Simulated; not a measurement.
Nudged elastic band run: BBrF₂H₃N

The input (input.yaml):

```yaml
crystal:
  periodic: [false, false, false]
  atoms:
    - { symbol: B, position_ang: [0.049677, -0.410804, 0.182559] }
    - { symbol: "N", position_ang: [0.008386, -0.08375, 1.564353] }
    - { symbol: H, position_ang: [-0.832939, -0.249341, 2.118601] }
    - { symbol: H, position_ang: [0.86449, -0.032912, 2.118359] }
    - { symbol: F, position_ang: [1.206479, -0.405891, -0.482981] }
    - { symbol: F, position_ang: [-1.071652, -0.696511, -0.482341] }
    - { symbol: Br, position_ang: [-0.425761, 3.332179, 1.498564] }
    - { symbol: H, position_ang: [-0.241879, 1.880529, 1.469287] }
basis:
  gaussian: { orbitals: def2-SVP }
hamiltonian:
  xc: pbe
neb:
  order_check: false
  images: 8
  f_tol: 0.05
  max_iterations: 60
  climbing: false
  final_atoms:
    - { symbol: B, position_ang: [-0.00608121, 0.49520795, 0.18081095] }
    - { symbol: "N", position_ang: [-0.12755795, 0.15243024, 1.80237359] }
    - { symbol: H, position_ang: [-0.27594367, -0.85831927, 1.96071995] }
    - { symbol: H, position_ang: [0.73355414, 0.44727686, 2.28648018] }
    - { symbol: F, position_ang: [1.09505769, -0.19360751, -0.25498894] }
    - { symbol: F, position_ang: [-1.19666803, 0.09380613, -0.36536438] }
    - { symbol: Br, position_ang: [0.24916829, 2.51892422, 0.16488728] }
    - { symbol: H, position_ang: [-0.91472825, 0.67778037, 2.21148237] }
  initial_path:
    images:
      - { positions_ang: [[0.049677, -0.410804, 0.182559], [0.008386, -0.08375, 1.564353], [-0.832939, -0.249341, 2.118601], [0.86449, -0.032912, 2.118359], [1.206479, -0.405891, -0.482981], [-1.071652, -0.696511, -0.482341], [-0.425761, 3.332179, 1.498564], [-0.241879, 1.880529, 1.469287]] }
      - { positions_ang: [[0.0397193, -0.32907899, 0.14629324], [0.00576964, -0.05629774, 1.64283876], [-0.8439161, -0.24047275, 2.19337865], [0.86592674, 0.0488935, 2.18960361], [1.19411103, -0.33128022, -0.51678633], [-1.08580787, -0.55806037, -0.51846557], [-0.39644477, 3.07789547, 1.31206671], [-0.22255697, 1.72190011, 1.53747194]] }
      - { positions_ang: [[0.0297616, -0.24735399, 0.11002747], [0.00315328, -0.02884548, 1.72132452], [-0.8548932, -0.2316045, 2.2681563], [0.86736347, 0.130699, 2.26084822], [1.18174307, -0.25666943, -0.55059167], [-1.09996374, -0.41960975, -0.55459014], [-0.36712854, 2.82361194, 1.12556942], [-0.20323494, 1.56327121, 1.60565688]] }
      - { positions_ang: [[0.0198039, -0.16562898, 0.07376171], [0.00053692, -0.00139322, 1.79981028], [-0.8658703, -0.22273625, 2.34293396], [0.86880021, 0.21250451, 2.33209283], [1.1693751, -0.18205865, -0.584397], [-1.11411961, -0.28115912, -0.59071472], [-0.33781231, 2.5693284, 0.93907213], [-0.18391292, 1.40464232, 1.67384182]] }
      - { positions_ang: [[0.0098462, -0.08390398, 0.03749595], [-0.00207944, 0.02605904, 1.87829604], [-0.8768474, -0.21386801, 2.41771161], [0.87023695, 0.29431001, 2.40333743], [1.15700714, -0.10744787, -0.61820233], [-1.12827548, -0.1427085, -0.62683929], [-0.30849609, 2.31504487, 0.75257483], [-0.16459089, 1.24601343, 1.74202676]] }
      - { positions_ang: [[0.00365085, 0.01676402, 0.03730172], [-0.01718432, 0.05230129, 1.90474278], [-0.81495903, -0.28153226, 2.40016927], [0.85568852, 0.34766433, 2.42201757], [1.14462699, -0.08386081, -0.59286988], [-1.14216615, -0.05489548, -0.61384189], [-0.23350394, 2.22468323, 0.60438853], [-0.23935192, 1.11237469, 1.82449291]] }
      - { positions_ang: [[0.00121783, 0.136375, 0.07317903], [-0.04477773, 0.07733353, 1.87915048], [-0.68020519, -0.42572901, 2.29030694], [0.82515492, 0.37256746, 2.38813322], [1.13223467, -0.11129749, -0.50839965], [-1.15579162, -0.01772008, -0.55172251], [-0.11283588, 2.29824348, 0.49451322], [-0.408196, 1.00372611, 1.92124027]] }
      - { positions_ang: [[-0.00121518, 0.25598599, 0.10905634], [-0.07237114, 0.10236577, 1.85355818], [-0.54545135, -0.56992576, 2.18044461], [0.79462133, 0.39747059, 2.35424887], [1.11984234, -0.13873416, -0.42392941], [-1.16941709, 0.01945533, -0.48960313], [0.00783217, 2.37180372, 0.38463791], [-0.57704008, 0.89507753, 2.01798764]] }
      - { positions_ang: [[-0.0036482, 0.37559697, 0.14493364], [-0.09996454, 0.127398, 1.82796589], [-0.41069751, -0.71412252, 2.07058228], [0.76408773, 0.42237373, 2.32036453], [1.10745001, -0.16617084, -0.33945918], [-1.18304256, 0.05663073, -0.42748376], [0.12850023, 2.44536397, 0.27476259], [-0.74588417, 0.78642895, 2.114735]] }
      - { positions_ang: [[-0.00608121, 0.49520795, 0.18081095], [-0.12755795, 0.15243024, 1.80237359], [-0.27594367, -0.85831927, 1.96071995], [0.73355414, 0.44727686, 2.28648018], [1.09505769, -0.19360751, -0.25498894], [-1.19666803, 0.09380613, -0.36536438], [0.24916829, 2.51892422, 0.16488728], [-0.91472825, 0.67778037, 2.21148237]] }
```

Command:

```bash
$ dft run input.yaml --threads 2 --pin off --max-ram 3072MiB --backend cpu --events-out ev --progress --plain --runs-dir out
```

Output, in part (warnings, iteration lines, the closing report on the highest movable image, with atoms numbered from 0):

```
NEB end point (image 0): max|allowed force component| = 1.541e-2 eV/Å (the criterion of neb.relax_end_points is 1.000e-2)
NEB end point (image 9): max|allowed force component| = 2.436e-2 eV/Å (the criterion of neb.relax_end_points is 1.000e-2)
NEB iter   1: max|band force component| = 7.438e0 eV/Å  barrier→ = 2.6882 eV  barrier← = 3.1573 eV  Δτ_max = 0.1985 Å  (265 SCF iters)
NEB iter   2: max|band force component| = 2.404e0 eV/Å  barrier→ = 1.1258 eV  barrier← = 1.5949 eV  Δτ_max = 0.2000 Å  (266 SCF iters)
NEB iter   3: max|band force component| = 2.463e0 eV/Å  barrier→ = 0.6402 eV  barrier← = 1.1093 eV  Δτ_max = 0.1004 Å  (248 SCF iters)
NEB iter   4: max|band force component| = 8.968e-1 eV/Å  barrier→ = 0.5056 eV  barrier← = 0.9747 eV  Δτ_max = 0.1331 Å  (221 SCF iters)
NEB iter   5: max|band force component| = 7.502e-1 eV/Å  barrier→ = 0.4549 eV  barrier← = 0.9240 eV  Δτ_max = 0.1993 Å  (226 SCF iters)
NEB iter   6: max|band force component| = 1.061e0 eV/Å  barrier→ = 0.4428 eV  barrier← = 0.9119 eV  Δτ_max = 0.1010 Å  (233 SCF iters)
NEB iter   7: max|band force component| = 2.177e-1 eV/Å  barrier→ = 0.4270 eV  barrier← = 0.8961 eV  Δτ_max = 0.2000 Å  (225 SCF iters)
NEB iter   8: max|band force component| = 1.332e0 eV/Å  barrier→ = 0.3984 eV  barrier← = 0.8675 eV  Δτ_max = 0.0995 Å  (237 SCF iters)
NEB iter   9: max|band force component| = 5.699e-1 eV/Å  barrier→ = 0.3161 eV  barrier← = 0.7852 eV  Δτ_max = 0.1533 Å  (223 SCF iters)
NEB iter  10: max|band force component| = 1.600e0 eV/Å  barrier→ = 0.4327 eV  barrier← = 0.9018 eV  Δτ_max = 0.0771 Å  (230 SCF iters)
NEB iter  11: max|band force component| = 4.094e-1 eV/Å  barrier→ = 0.3964 eV  barrier← = 0.8656 eV  Δτ_max = 0.1543 Å  (224 SCF iters)
NEB iter  12: max|band force component| = 3.108e-1 eV/Å  barrier→ = 0.3183 eV  barrier← = 0.7875 eV  Δτ_max = 0.0958 Å  (223 SCF iters)
NEB iter  13: max|band force component| = 1.268e-1 eV/Å  barrier→ = 0.3583 eV  barrier← = 0.8274 eV  Δτ_max = 0.0162 Å  (222 SCF iters)
NEB iter  14: max|band force component| = 1.260e-1 eV/Å  barrier→ = 0.3588 eV  barrier← = 0.8279 eV  Δτ_max = 0.0113 Å  (225 SCF iters)
NEB iter  15: max|band force component| = 2.815e-2 eV/Å  barrier→ = 0.3595 eV  barrier← = 0.8286 eV  Δτ_max = 0.0000 Å  (436 SCF iters)
Total energy: -77666.74157662 eV, -2854.2001085324 hartree
Atom 0 at    -0.000962    -0.022279     0.290155 Å, force     0.034329    -0.347092     0.075581 eV/Å
Atom 1 at    -0.003796    -0.007547     1.757056 Å, force     0.044095    -0.226111    -0.062911 eV/Å
Atom 2 at    -0.803981    -0.428261     2.237283 Å, force    -0.015324    -0.013902     0.026400 eV/Å
Atom 3 at     0.885839    -0.187530     2.230581 Å, force     0.009870    -0.026052     0.037789 eV/Å
Atom 4 at     1.159940     0.015947    -0.355440 Å, force     0.009353    -0.052812    -0.032931 eV/Å
Atom 5 at    -1.135020    -0.267347    -0.357787 Å, force     0.009501    -0.063695    -0.024895 eV/Å
Atom 6 at    -0.341082     2.715072     0.588300 Å, force    -0.045934     0.324294     0.278853 eV/Å
Atom 7 at    -0.204137     1.515444     1.596252 Å, force    -0.045890     0.405371    -0.297887 eV/Å
Dipole moment:     0.084593    -0.671492     0.695217 e Å
```

It converged. Beside the main top the profile has a ripple of under 15 meV (maxima at images 3, 6), which may be a very shallow well or noise. No image climbed, so the highest image needn't sit at the top of the path. The orbitals stay closed-shell, which can raise the energy where a bond breaks towards radicals; this wasn't checked here.

Final band (atoms are numbered from 1 in the order of the input):

| image | path coordinate (Å) | energy (eV) | Br7–H8 (Å) | B1–Br7 (Å) | N2–H8 (Å) |
| --- | --- | --- | --- | --- | --- |
| 0 | 0.00 | 0.00 | 1.46 | 4.00 | 1.98 |
| 1 | 0.51 | 0.01 | 1.46 | 3.69 | 1.99 |
| 2 | 1.03 | 0.07 | 1.47 | 3.28 | 1.91 |
| 3 | 1.55 | 0.36 | 1.57 | 2.77 | 1.54 |
| 4 | 2.06 | 0.11 | 1.95 | 2.38 | 1.12 |
| 5 | 2.57 | -0.39 | 2.43 | 2.08 | 1.04 |
| 6 | 3.09 | -0.38 | 3.02 | 2.02 | 1.03 |
| 7 | 3.60 | -0.44 | 2.74 | 2.04 | 1.03 |
| 8 | 4.12 | -0.46 | 2.82 | 2.04 | 1.03 |
| 9 | 4.63 | -0.47 | 2.99 | 2.04 | 1.03 |

Time of the run: 3.8 min on 2 threads of Arm Neoverse V1, with other jobs on the host, peak memory 0.15 GiB.
